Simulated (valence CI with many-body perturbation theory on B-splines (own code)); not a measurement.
Which ion has this spectrum?

A relativistic CI+MBPT calculation for an atom or ion with 73 electrons gives these levels (cm⁻¹):

| J | Parity | E | g |
| --- | --- | --- | --- |
| 5/2 | even | 0 | 1.24 |
| 5/2 | even | 318666 | 1.33 |
| 7/2 | even | 349256 | 1.18 |
| 3/2 | even | 353619 | 1.12 |
| 11/2 | even | 357121 | 1.10 |
| 9/2 | even | 369301 | 1.13 |
| 5/2 | even | 378924 | 1.12 |
| 7/2 | even | 389643 | 1.06 |
| 1/2 | even | 390461 | 1.71 |
| 3/2 | even | 438793 | 0.81 |
| 5/2 | even | 664253 | 1.35 |
| 7/2 | even | 689313 | 1.21 |
| 11/2 | even | 694410 | 1.10 |
| 9/2 | even | 697658 | 1.15 |

The energies are calculated, and their last digits are not significant.

Q: Which is it?
A. Rg38+
B. Fl41+
C. Lv43+
D. Ts44+

A: B. Fl41+, ground level (5d3/2^4 5d5/2) J=5/2.

Time and hardware: the run behind this took 5.2 min of wall time on one thread of Arm Neoverse V1. The host was shared, so the time is rough.
